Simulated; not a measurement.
Values are calculated unless marked as measured or tabulated.
Ionisation ladder of niobium, from Nb22+ to Nb40+. Each ion is in the ground configuration listed by NIST, and IE = E(next ion) - E(this ion), with E = 0 for the bare nucleus. Code: a radial shooting solver on a logarithmic mesh with Libxc functionals. Model: scalar-relativistic Kohn-Sham, LDA (Slater exchange, VWN5 correlation), spin-polarised, spherical densities, finite nucleus; open shells are filled with parallel spins first (spin-orbit coupling, left out, can overturn this in heavy ions); Fermi nuclear charge, rms radius 4.324 fm.

| species | configuration | E (hartree) | IE, Delta-SCF (eV) | <r> HOMO (bohr) | IE, NIST (eV) | kind | error (eV) |
|---|---|---|---|---|---|---|---|
| Nb22+ | [Ar] 3d1 | -3526.08354 | 999.81 | 0.356 | 1000 | theory | -0.2 |
| Nb23+ | [Ar] | -3489.34113 | 1183.8 | 0.390 | 1176 | semi-emp. | +7.8 |
| Nb24+ | [Ne] 3s2 3p5 | -3445.83573 | 1240.3 | 0.386 | 1231 | semi-emp. | +9.7 |
| Nb25+ | [Ne] 3s2 3p4 | -3400.25649 | 1296.4 | 0.382 | 1294 | semi-emp. | +2.7 |
| Nb26+ | [Ne] 3s2 3p3 | -3352.61589 | 1369.5 | 0.378 | 1368 | semi-emp. | +1.5 |
| Nb27+ | [Ne] 3s2 3p2 | -3302.28686 | 1428.6 | 0.374 | 1439 | semi-emp. | -10.4 |
| Nb28+ | [Ne] 3s2 3p1 | -3249.78553 | 1487.3 | 0.371 | 1488 | semi-emp. | -0.7 |
| Nb29+ | [Ne] 3s2 | -3195.12818 | 1625.0 | 0.380 | 1626 | semi-emp. | -0.9 |
| Nb30+ | [Ne] 3s1 | -3135.41035 | 1688.1 | 0.376 | 1685.0 | semi-emp. | +3.1 |
| Nb31+ | [Ne] | -3073.37563 | 4048.5 | 0.135 | 4020 | semi-emp. | +28.4 |
| Nb32+ | [He] 2s2 2p5 | -2924.59475 | 4212.7 | 0.133 | 4187 | semi-emp. | +25.7 |
| Nb33+ | [He] 2s2 2p4 | -2769.78243 | 4374.8 | 0.132 | 4369 | semi-emp. | +5.8 |
| Nb34+ | [He] 2s2 2p3 | -2609.01297 | 4596.5 | 0.130 | 4540 | semi-emp. | +56.5 |
| Nb35+ | [He] 2s2 2p2 | -2440.09410 | 4769.5 | 0.129 | 4815 | semi-emp. | -45.5 |
| Nb36+ | [He] 2s2 2p1 | -2264.81783 | 4940.2 | 0.127 | 5011 | semi-emp. | -70.8 |
| Nb37+ | [He] 2s2 | -2083.27033 | 5260.6 | 0.148 | 5265 | semi-emp. | -4.4 |
| Nb38+ | [He] 2s1 | -1889.94515 | 5425.8 | 0.146 | 5426.1 | theory | -0.2 |
| Nb39+ | [He] | -1690.54938 | 22644 | 0.0359 | 22648.0 | theory | -3.6 |
| Nb40+ | 1s1 | -858.38254 | 23358 | 0.0355 | 23388.9 | theory | -31.1 |

Reference values: NIST Atomic Spectra Database (exp. = measured, semi-emp. = semi-empirical, theory = theoretical value adopted there). Errors are taken from the NIST values before rounding. The ionisation energy per charge of the ion left behind rises most, in proportion, at Nb39+ ([He]), from 139.12 to 566.11 eV. Against the entries that are not theoretical the mean signed error is +0.1 % and the largest -1.4 %. Open shells are spherical and high-spin; term and fine-structure splittings are not resolved.

Cost: 19 timed runs behind this took 0.03 to 0.12 s of wall time each (median 0.08 s), on one thread (processor not recorded).
